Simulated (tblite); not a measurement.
Run record: tight-binding relaxation, `c1([N+](=O)[O-])ccc(cc1)Br`.

Computed with GFN2-xTB geometry optimisation, gas phase (tblite 0.8.0). Start geometry: from a force field or distance geometry. A driver script takes a list of jobs; this job's settings line and coordinates (Å) are shown.

Command:
```bash
OMP_NUM_THREADS=1 python probes_run.py task.json out
```

Input:
```
{"job": {"kind": "relax", "xc": "GFN2-xTB", "basis": "xTB"}, "charge": 0, "multiplicity": 1}
O     -2.975100     0.967900     0.481800
N     -2.397700    -0.078300     0.196600
O     -2.939800    -1.179500     0.033000
C     -0.931200    -0.024800     0.070600
C     -0.258700     1.181300     0.277800
C      1.129000     1.225800     0.145700
C      1.841600     0.066500    -0.165700
Br     3.729200     0.133000    -0.321300
C      1.177400    -1.150400    -0.351400
C     -0.223300    -1.201000    -0.228100
H     -0.800100     2.095000     0.511000
H      1.652700     2.165800     0.298200
H      1.719600    -2.051300    -0.584200
H     -0.724300    -2.150600    -0.386200
```

**Question.** Give the output.

**Answer.** 
```
step      E/eV     max force
  0    -813.99098    1.915
  1    -814.05086    0.999
  2    -814.06893    0.551
  3    -814.08067    0.404
  4    -814.08562    0.263
  5    -814.09003    0.215
  6    -814.09301    0.134
  7    -814.09425    0.117
  8    -814.09601    0.103
  9    -814.09671    0.063
 10    -814.09690    0.021
 11    -814.09693    0.013
 12    -814.09696    0.012
 13    -814.09697    0.010
 14    -814.09698    0.006
```

«max force» is the largest atomic force in eV/Å.

**Question.** From which step on does the largest force stay under 0.1 eV/Å, and how much energy is left to gain from there?

**Answer.** From step 9 (0.063 eV/Å), 0.3 meV above the end.

Main results: energy lowered by 2.4 kcal/mol over 14 steps; largest atomic force 0.006 eV/Å at the end.

Run on an x86-64 server with one thread, shared host.
Labels such as C1 count atoms from 1, the log's own numbers from 0.
